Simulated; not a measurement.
Species: Bk I. Configuration: [Rn] 5f9 7s1 7d1 (not the ground configuration).

Calculated with a radial shooting solver on a logarithmic mesh with Libxc functionals: scalar-relativistic Kohn-Sham, LDA (Slater exchange, Perdew-Wang correlation), spin-polarised, spherical densities, finite nucleus; open shells are filled with parallel spins first (spin-orbit coupling, left out, can overturn this in heavy ions); Fermi nuclear charge, rms radius 5.82 fm (estimated from 0.836 A^(1/3) + 0.57 fm).

Energy parts (eV):
total: -871649.87
kinetic: 1047874.14
electron-nucleus: -2227679.63
Hartree: 321883.83
exchange-correlation: -13728.21

Orbitals (lengths in bohr, moments of r in powers of bohr; <r^-3> diverges for s and p1/2; r(max) is where P^2 peaks):
| orbital | occ. | eigenvalue (eV) | <1/r> | <r^-3> | r(max) | <r> |
|---|---|---|---|---|---|---|
| 1s up | 1 | -131966.2 | 135.1 | - | 0.007367 | 0.01261 |
| 1s down | 1 | -131966.2 | 135.1 | - | 0.007367 | 0.01261 |
| 2s up | 1 | -25193.66 | 31.90 | - | 0.04447 | 0.05288 |
| 2s down | 1 | -25193.62 | 31.90 | - | 0.04447 | 0.05288 |
| 2p up | 3 | -20539.81 | 25.85 | 59640 | 0.03858 | 0.05001 |
| 2p down | 3 | -20539.77 | 25.85 | 59640 | 0.03858 | 0.05000 |
| 3s up | 1 | -6470.585 | 11.70 | - | 0.1263 | 0.1366 |
| 3s down | 1 | -6470.002 | 11.70 | - | 0.1263 | 0.1366 |
| 3p up | 3 | -5194.441 | 10.02 | 14770 | 0.1304 | 0.1420 |
| 3p down | 3 | -5193.834 | 10.02 | 14770 | 0.1304 | 0.1420 |
| 3d up | 5 | -4171.940 | 9.235 | 1561 | 0.1068 | 0.1295 |
| 3d down | 5 | -4171.445 | 9.236 | 1561 | 0.1068 | 0.1295 |
| 4s up | 1 | -1700.007 | 5.127 | - | 0.2804 | 0.2941 |
| 4s down | 1 | -1699.572 | 5.127 | - | 0.2804 | 0.2941 |
| 4p up | 3 | -1283.817 | 4.446 | 3996 | 0.3023 | 0.3190 |
| 4p down | 3 | -1283.412 | 4.446 | 3996 | 0.3023 | 0.3190 |
| 4d up | 5 | -895.1075 | 4.014 | 388.9 | 0.3048 | 0.3300 |
| 4d down | 5 | -894.6611 | 4.015 | 388.9 | 0.3048 | 0.3300 |
| 4f up | 7 | -494.3157 | 3.677 | 88.89 | 0.2616 | 0.3215 |
| 4f down | 7 | -493.6975 | 3.677 | 88.90 | 0.2617 | 0.3214 |
| 5s up | 1 | -389.3783 | 2.357 | - | 0.5742 | 0.6013 |
| 5s down | 1 | -387.4990 | 2.362 | - | 0.5736 | 0.6004 |
| 5p up | 3 | -257.0584 | 2.014 | 1007 | 0.6409 | 0.6800 |
| 5p down | 3 | -254.7253 | 2.019 | 1013 | 0.6401 | 0.6788 |
| 5d up | 5 | -126.3235 | 1.684 | 81.33 | 0.7181 | 0.7900 |
| 5d down | 5 | -123.6188 | 1.688 | 81.86 | 0.7167 | 0.7887 |
| 6s up | 1 | -59.4544 | 0.9996 | - | 1.210 | 1.326 |
| 6s down | 1 | -56.9451 | 0.9923 | - | 1.213 | 1.334 |
| 6p up | 3 | -28.6277 | 0.7721 | 152.5 | 1.466 | 1.676 |
| 6p down | 3 | -26.6995 | 0.7619 | 147.0 | 1.477 | 1.694 |
| 5f up | 7 | -8.6640 | 1.103 | 8.893 | 0.8987 | 1.227 |
| 7s up | 1 | -7.3248 | 0.3470 | - | 3.125 | 3.597 |
| 7s down | 0 | -6.2973 | 0.3384 | - | 3.170 | 3.699 |
| 5f down | 2 | -6.0503 | 1.084 | 8.656 | 0.8983 | 1.263 |
| 7d up | 1 | -0.7736 | 0.1065 | 0.2359 | 10.49 | 11.52 |
| 7d down | 0 | -0.5108 | 0.09595 | 0.1897 | 11.58 | 12.85 |

The highest occupied level is 7d up at -0.774 eV. The configuration is held as typed, so some empty levels lie below it. The density falls to 0.001 e/bohr^3 at r = 4.44 bohr. Spin moment in Bohr magnetons: 7. Summed over all electrons, <r^2> = 218.3 bohr^2, which gives a Langevin (diamagnetic) susceptibility term of -173 x 10^-6 cm^3/mol. The spin density at the nucleus is 242.4 e/bohr^3 (1s 0.8, 2s -3.2, 3s -14.4, 4s 10.4, 5s -56.0, 6s 44.3, 7s 260.5).

The run behind this took 0.55 s of wall time on one thread (processor not recorded).
